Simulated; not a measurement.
The gradient vanishes at this geometry of Sb2Cl2.

```xyz
4

Sb     0.0000     0.3557    -1.5523
Sb     0.0000     0.3557     1.5523
Cl     1.8490    -0.4974     0.0000
Cl    -1.8490    -0.4974     0.0000
```
Charge 0, spin multiplicity 1.

### Question
A frequency calculation with PBE0-D3(BJ)/def2-TZVP with def2 ECPs, restricted as run follows. What does it show?

### Answer
Minimum. Harmonic wavenumbers (cm⁻¹): 67, 106, 114, 154, 224, 278. The finite-difference Hessian keeps the D3 coordination weights fixed. Another start of this set ends 64.8 kcal/mol lower at this level (a trans-bent chain Cl–Sb–Sb–Cl; C2h). Spin–orbit coupling is left out, which matters for heavy atoms.
